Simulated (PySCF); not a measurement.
Cost against size for one kind of job: PySCF, PBE0-D3(BJ)/def2-SVP geometry optimisation, gas phase; work: geometry optimisation from a GFN2-xTB start shaken at random. Hardware: Arm Neoverse V1, one thread, no GPU, shared host. The host was shared with other jobs, so the times are rough. Peak memory is the resident size of the whole Python process, interpreter and libraries included.

```csv
species (SMILES),atoms,electrons,basis functions,SCF cycles,gradient evaluations,wall time,peak memory
[SiH3]C[C@H]1C=N1,12,46,109,37,5,?,?
C=C[SiH2]C(=O)O,12,54,118,91,12,?,?
C[C](=O)[GeH2][SH],11,74,122,42,6,38 s,0.51 GiB
C=NC(=C)O[SiH3],13,54,123,60,9,?,?
COP1(=O)OCCO1,15,72,151,138,20,3.8 min,0.60 GiB
```

Task: Estimate the withheld figures.

Result: `[SiH3]C[C@H]1C=N1`: 20 s, 0.45 GiB; `C=C[SiH2]C(=O)O`: 57 s, 0.50 GiB; `C=NC(=C)O[SiH3]`: 48 s, 0.52 GiB.

Task: Which species took longest, and how many times the shortest run?

Result: `COP1(=O)OCCO1`, at 3.8 min: about 11 times the shortest (20 s).
